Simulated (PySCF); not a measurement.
# Finite-field polarisability of As⁺ (arsenic, charge +1)

[Ar] 3d10 4s2 4p2, high-spin 3P determinant. All numbers are calculated (PySCF 2.14, scalar relativity through the core potential, in aug-cc-pwCVTZ-PP with ECP10MDF). Frozen: 3s2 3p6 3d10. Energy changes in a uniform field (μhartree):

```tsv
axis	F (au)	HF	MP2	CCSD	CCSD(T)
x	0.0035	-97.351	-95.734	-95.388	-95.383
x	0.007	-389.460	-382.997	-381.609	-381.592
y	0.0034	-100.741	-99.265	-98.957	-98.976
y	0.0068	-403.141	-397.243	-396.007	-396.083
```

By symmetry the remaining axis equals y.

Q: Derive α along x at CCSD(T) from the two fields.

A: With ΔE = −αF²/2 − γF⁴/24, α = −(16 ΔE(F) − ΔE(2F))/(6F²) = 15.57 bohr³.

Q: And the mean polarisability at each level?

A: The components xx, yy, zz at CCSD(T) are 15.57, 17.12, 17.12, the third axis being equal by symmetry to one of the two computed. Means: HF 16.92, MP2 16.66, CCSD 16.60, CCSD(T) 16.60 bohr³.
